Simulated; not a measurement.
Two members of one family (Series Mo(CH)X3), computed with an electronic-structure code in the gas phase; def2 core potentials for Mo, no spin–orbit coupling. The two geometries come from different levels. Binding counts from free atoms in the multiplicity of their measured ground term, without zero-point energy. Names give formal oxidation states. The structures are stationary points that may keep the symmetry of their start. Remarks come from the PBE and PBE0 runs and from stability tests at other levels; not every state was tested.

First: Mo(CH)Cl3 (singlet, charge 0, PBE0-D4/def2-SVP geometry).

| atom | x (Å) | y (Å) | z (Å) |
| --- | --- | --- | --- |
| Mo1 | 0.0774 | 0.1757 | 0.4433 |
| C2 | -0.1943 | -0.4410 | -1.1155 |
| H3 | -0.3685 | -0.8392 | -2.1207 |
| Cl4 | -0.4416 | -1.5550 | 1.7972 |
| Cl5 | -1.3384 | 1.9293 | 0.5740 |
| Cl6 | 2.2654 | 0.7302 | 0.4217 |

```
               level  HOMO (eV)  LUMO (eV)  gap (eV)  binding per atom (eV)
     PBE-D4/def2-SVP      -6.75      -4.12      2.64                   3.85
    PBE-D4/def2-TZVP      -6.83      -4.20      2.63                   3.81
   BLYP-D4/def2-TZVP      -6.65      -4.06      2.59                   3.74
r2SCAN-D4/def2-TZVPD      -7.13      -4.21      2.92                   3.60
r2SCANh-D4/def2-TZVP      -7.60      -3.90      3.70                   3.51
```

Metal–donor distances: 1 × C 1.70 Å, 3 × Cl 2.26 Å. Remarks: restricted SCF unstable in HF.

Second: Mo(CH)(OH)3 (singlet, charge 0, r2SCAN-D4/def2-SVP geometry).

```xyz
9

Mo    0.133    0.223    0.262
C    -0.490   -0.822   -0.962
H    -0.887   -1.487   -1.738
O     1.160    1.523   -0.638
H     1.270    1.537   -1.598
O     1.172   -0.865    1.397
H     1.286   -1.814    1.258
O    -1.367    0.959    1.132
H    -2.277    0.745    0.887
```

What does the change do? Estimate second minus first.


```csv
level,Δ HOMO (eV),Δ LUMO (eV),Δ gap (eV),Δ binding per atom (eV)
PBE-D4/def2-SVP,0.78,2.44,1.66,0.47
PBE-D4/def2-TZVP,0.74,2.32,1.58,0.46
BLYP-D4/def2-TZVP,0.70,2.26,1.55,0.50
r2SCAN-D4/def2-TZVPD,0.77,2.36,1.59,0.48
r2SCANh-D4/def2-TZVP,0.77,2.41,1.64,0.47
```

Metal–donor distances: 1 × C 1.73 Å, 3 × O 1.88 Å. Remarks: restricted SCF unstable in HF.

Run times: 19 timed runs behind this (inputs of 6 to 9 atoms) needed 0.95 to 52 s of wall time each (median 4.3 s), on 4 threads of Arm Neoverse V2. For example: PBE-D4/def2-SVP single point (2 runs, 6 to 9 atoms), 0.95 s each; BLYP-D4/def2-TZVP single point (2 runs, 6 to 9 atoms), 1.8 to 1.9 s each; r2SCANh-D4/def2-TZVP single point (2 runs, 6 to 9 atoms), 3.6 to 4.9 s each; PBE-D4/def2-TZVP single point (5 runs, 6 to 9 atoms), 1.6 to 15 s each; r2SCAN-D4/def2-SVP relaxation (9 atoms), 15 s; r2SCAN-D4/def2-TZVPD single point (4 runs, 6 to 9 atoms), 4.3 to 52 s each. The times give a sense of scale, and aren't a controlled comparison. The hosts were shared, so the times are rough. The program was a development build.
